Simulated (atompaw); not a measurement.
## Logarithmic derivatives: Be (Z = 4), PAW (atompaw)

```json
{
  "Element": "Be (Z = 4)",
  "Generator": "atompaw 4.2.0.5",
  "Type": "PAW",
  "Functional": "LDA (PW92)",
  "Relativity": "non-relativistic",
  "Frozen core": "[He]",
  "Valence charge": "2",
  "Reference configuration": "2s1.5 2p0 (charge +0.5)",
  "Partial waves": "2s (bound): rc 3.00 bohr; 2s channel at 2.4 Ry: rc 1.65 bohr; 2p (bound, empty): rc 3.00 bohr; 2p channel at 1.1 Ry: rc 3.00 bohr",
  "Local potential": "troulliermartins scheme with l = 2 at 0.5 Ry, radius 2.95 bohr",
  "Core correction": "smooth core density matched at 2.10 bohr",
  "Augmentation charge": "sinc compensation charge, radius 2.75 bohr; PAW radius 3.00 bohr; waves and projectors: custom polynom2 7 10 vanderbiltortho"
}
```

The phase is arctan(r·u′/u) with u = r·R(r), unwrapped; energies in Ry, scanned from -3 to 5 Ry. A pole is an energy at which the radial function vanishes at the test radius. The pseudo phase is shifted by a multiple of π to meet the all-electron one at the reference energy, and phase errors are pseudo minus all-electron; the curves can meet again beyond the range given. Levels narrower than the energy grid can be missing from the lists of poles. n/a: not evaluated, since a narrow level or a reset projector energy made the automatic matching unsafe.

Problem. For each channel, where are the poles, and over which energies does the pseudopotential scatter like the atom?

Solution.

```tsv
channel	radius (bohr)	reference energy (Ry)	poles, all-electron	poles, pseudo	unbroken range about the reference energy with phases within 0.05 rad	phase error 1 Ry above the reference energy (rad)
s	3.01	-0.70	-0.12, 4.27	-0.11, 4.62	n/a	n/a
p	3.01	-0.42	0.12, 3.68	0.12, 4.43	below 1.6	+0.002
```

Phases in the p channel:

```
E (Ry)  all-electron  pseudo
 -3.00         1.359   1.363
 -2.52         1.334   1.338
 -2.04         1.297   1.302
 -1.56         1.233   1.238
 -1.08         1.087   1.092
 -0.60         0.299   0.303
 -0.12        -1.392  -1.389
  0.36        -1.678  -1.675
  0.84        -1.867  -1.866
  1.32        -2.279  -2.276
  1.80        -3.764  -3.687
  2.28        -4.403  -4.350
  2.76        -4.575  -4.529
  3.24        -4.660  -4.612
  3.72        -4.717  -4.662
  4.20        -4.766  -4.698
  4.68        -4.818  -4.727
```

The atompaw run behind this took 0.24 s of wall time on one thread (processor not recorded).
